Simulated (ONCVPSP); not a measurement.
## Pseudopotential generation for Bk (Z = 97): ONCV, Wu-Cohen, fully relativistic.

Input for ONCVPSP 4.0.1:

```
# ATOM AND REFERENCE CONFIGURATION
# atsym  z   nc   nv     iexc    psfile
  Bk 97.00   13    5  -118130      upf
#
#   n    l    f
    1    0    2.00
    2    0    2.00
    2    1    6.00
    3    0    2.00
    3    1    6.00
    3    2   10.00
    4    0    2.00
    4    1    6.00
    4    2   10.00
    4    3   14.00
    5    0    2.00
    5    1    6.00
    5    2   10.00
    5    3    9.00
    6    0    2.00
    6    1    6.00
    7    0    1.75
    7    1    0.25
#
# PSEUDOPOTENTIAL AND OPTIMIZATION
# lmax
    3
#
#   l,   rc,      ep,       ncon, nbas, qcut
    0    1.75    0.00    4    7    6.30
    1    2.80    0.00    4    8    5.00
    2    2.40    0.32    4    8    3.50
    3    1.55    0.00    5   10   11.80
#
# LOCAL POTENTIAL
# lloc, lpopt,  rc(5),   dvloc0
    4    5    1.35    0.00
#
# VANDERBILT-KLEINMAN-BYLANDER PROJECTORs
# l, nproj, debl
    0    2    1.60
    1    2    4.00
    2    2    1.40
    3    2    1.00
#
# MODEL CORE CHARGE
# icmod, fcfact, rcfact
    3    2.50    1.75
#
# LOG DERIVATIVE ANALYSIS
# epsh1, epsh2, depsh
   -4.00    5.00    0.02
#
# OUTPUT GRID
# rlmax, drl
    6.00    0.01
#
# TEST CONFIGURATIONS
# ncnf
    4
# nvcnf
#   n    l    f
    5
    5    3    9.00
    6    0    2.00
    6    1    6.00
    7    0    2.00
    7    1    0.00
#
    5
    5    3    9.00
    6    0    2.00
    6    1    6.00
    7    0    1.00
    7    1    0.00
#
    5
    5    3    9.00
    6    0    2.00
    6    1    6.00
    7    0    0.00
    7    1    0.00
#
    5
    5    3    8.00
    6    0    2.00
    6    1    6.00
    7    0    0.00
    7    1    0.00
#
```

Command:

```bash
oncvpspr.x < Bk.dat > Bk.out
```

The program printed (shortened: citation, most of the input echo, consistency checks and plot data are left out):

```
ONCVPSP  (Optimized Norm-Conservinng Vanderbilt PSeudopotential)
relativistic version 4.0.1

#   n    l    f        energy (Ha)
    1    0    2.00    -4.8509230D+03
    2    0    2.00    -9.2454143D+02
    2    1    6.00    -7.0881082D+02    -8.9266184D+02
    3    0    2.00    -2.3724752D+02
    3    1    6.00    -1.7986175D+02    -2.2281795D+02
    3    2   10.00    -1.4919712D+02    -1.5762470D+02
    4    0    2.00    -6.2260773D+01
    4    1    6.00    -4.4173729D+01    -5.5671595D+01
    4    2   10.00    -3.1808451D+01    -3.3878657D+01
    4    3   14.00    -1.7683803D+01    -1.8247010D+01
    5    0    2.00    -1.4119981D+01
    5    1    6.00    -8.5678935D+00    -1.1463645D+01
    5    2   10.00    -4.2820784D+00    -4.7122243D+00
    5    3    9.00    -1.2059454D-01    -1.7401114D-01
    6    0    2.00    -2.0084265D+00
    6    1    6.00    -7.8835939D-01    -1.2339758D+00
    7    0    1.75    -1.5684189D-01
    7    1    0.25    -3.4083625D-02    -5.5724155D-02

Reference configufation results
  iterations    40
  all-electron total energy (Ha)   -3.22272184D+04

Begin loop to  construct optimized pseudo wave functions
and semi-local pseudopoentials for all angular momenta

Calculating optimized projector #   1

 for l=   0

    Fraction of norm inside rc  0.843853
    Optimizing pswf for qcut=   6.29 a_B^-1,  ecut=  19.79 Ha
    Residual kinetic energy error=  6.30D-05 Ha
 ERROR pspot:  first pseudo wave function has node,          program will stop
 ERROR pspot: try changing psp parameters for this l
```

The run stopped because the optimised pseudo-wave of the first projector has a node, so the radial equation cannot be inverted for a potential.

The run took about 0.42 s on one core of a shared server CPU.
